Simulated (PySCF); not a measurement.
# Finite-field polarisability of Re(2+) (rhenium, charge +2)

[Xe] 4f14 5d5, high-spin 6S determinant. All numbers are calculated (PySCF 2.14, scalar relativity by spin-free X2C-1e, in x2c-TZVPPall with one added diffuse shell each of s, p, d, f type (12s8p8d4f1g, 113 functions)). Frozen: [Xe] 4f14. Energy changes in a uniform field (μhartree):

| axis | F (au) | HF | MP2 | CCSD | CCSD(T) |
| --- | --- | --- | --- | --- | --- |
| x | 0.0043 | -102.237 | -104.076 | -104.750 | -104.929 |
| x | 0.0086 | -409.185 | -416.553 | -419.260 | -419.977 |

Derive α along x at CCSD(T) from the two fields.

With ΔE = −αF²/2 − γF⁴/24, α = −(16 ΔE(F) − ΔE(2F))/(6F²) = 11.35 bohr³.

And the mean polarisability at each level?

HF 11.06, MP2 11.26, CCSD 11.33, CCSD(T) 11.35 bohr³.
